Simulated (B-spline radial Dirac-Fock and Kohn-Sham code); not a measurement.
# Electron momentum distribution of Es⁷⁷⁺: Compton profiles

System: the Es⁷⁷⁺ ion in the configuration [Ar] 3d4.

Model: the impulse approximation on configuration-average Dirac-Fock orbitals. Program: a B-spline atomic structure program. pz is in atomic units of momentum; subshell profiles are per electron, for a selection of subshells; open shells are spread over both j values by their weights.

```csv
pz,J total,J 2s1/2,J 3p3/2,J 3d3/2,J 3d5/2
0,0.5058,0.0236,0.0321,0.0206,0.0213
1,0.5046,0.0236,0.0321,0.0206,0.0213
1.2,0.5040,0.0235,0.0321,0.0206,0.0213
1.4,0.5033,0.0235,0.0321,0.0206,0.0213
1.6,0.5025,0.0235,0.0321,0.0206,0.0213
1.8,0.5017,0.0234,0.0320,0.0206,0.0213
2,0.5007,0.0234,0.0320,0.0206,0.0213
2.5,0.4978,0.0233,0.0320,0.0206,0.0213
3,0.4942,0.0231,0.0319,0.0206,0.0213
4,0.4851,0.0227,0.0317,0.0206,0.0213
5,0.4734,0.0223,0.0312,0.0206,0.0213
7,0.4426,0.0210,0.0293,0.0205,0.0212
10,0.3825,0.0187,0.0240,0.0200,0.0206
15,0.2735,0.0141,0.0123,0.0173,0.0176
20,0.1888,0.00963,0.00466,0.0128,0.0126
30,0.09933,0.00356,0.00165,0.00479,0.00438
40,0.05711,0.00120,0.00149,0.00148,0.00125
60,0.02171,0.000560,0.000533,0.000151,0.000110
100,0.005642,0.000386,4.65e-05,4.44e-06,2.39e-06
```

J(0) = 0.5058. The 3p3/2 subshell gives the largest part, 25 %.

Mean momentum ⟨p⟩ by subshell (a.u.): 1s1/2 129, 2s1/2 46.2, 2p1/2 59.3, 2p3/2 45.5, 3s1/2 23.8, 3p1/2 28.0, 3p3/2 24.0, 3d3/2 28.6, 3d5/2 27.4.

Values without a named source are computed, but for edge energies of neutral atoms, which are taken from tables.
